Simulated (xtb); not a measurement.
xtb input:

```bash
xtb mol.xyz --gfn 2 --sp --chrg -1 --uhf 1
```
mol.xyz:
```
3

Be    -0.00000000    -0.00000000    -1.40761641
O      0.00000000     0.00000000     0.00000000
Be     0.00000000     0.00000000     1.40761641
```

Task: What final total energy does it print?

Result: -5.37638 Eh (GFN2-xTB).
